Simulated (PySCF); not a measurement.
Al(Cl)(OH)2(NH3) (AlClH5NO2), SMILES N.[Al]([OH])([OH])[Cl] (of its parts, which are bonded in the computed structure), neutral, multiplicity 1.

Coordinates come from a r2SCAN-D4/def2-SVP optimisation. The structure was generated by enumeration; whether it is a known compound was not checked. One conformer was computed; it need not be the lowest.

Method: PBE/def2-TZVP in PySCF.

Symmetry labels are those of the subgroup Cs that the program uses (full group Cs).

Problem. List the valence orbital energies around the gap with their symmetry. (An estimate is asked for; the answer gives what the named calculation found.)

Solution. 
| orbital | symmetry | energy (eV) |
|---|---|---|
| HOMO−7 | A' | -9.88 |
| HOMO−6 | A' | -8.70 |
| HOMO−5 | A' | -7.51 |
| HOMO−4 | A" | -7.41 |
| HOMO−3 | A' | -6.93 |
| HOMO−2 | A" | -6.78 |
| HOMO−1 | A' | -6.76 |
| HOMO | A" | -6.22 |
| LUMO | A' | -0.90 |
| LUMO+1 | A' | 0.19 |
| LUMO+2 | A" | 1.04 |
| LUMO+3 | A' | 1.14 |
